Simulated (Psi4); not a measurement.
The Psi4 input:
```
memory 2 GB

molecule {
0 2
O    -0.00000000   -0.00000000   -0.10703611
H     0.00000000    0.00000000    0.85628892
}

set {
  basis cc-pvdz
  reference uks
}

energy('m06-l')
print_variables()
```

Estimate the total energy that Psi4 with M06-L/cc-pVDZ returns for this input.

-75.7257 Eh

What is the computed dipole moment (M06-L/cc-pVDZ)?

1.68 D

Predict the number of basis functions from M06-L/cc-pVDZ.

19

Give the nuclear repulsion energy at the level M06-L/cc-pVDZ.

4.3946 Eh

These values belong to the state on which the SCF converged, which isn't shown to be the lowest.
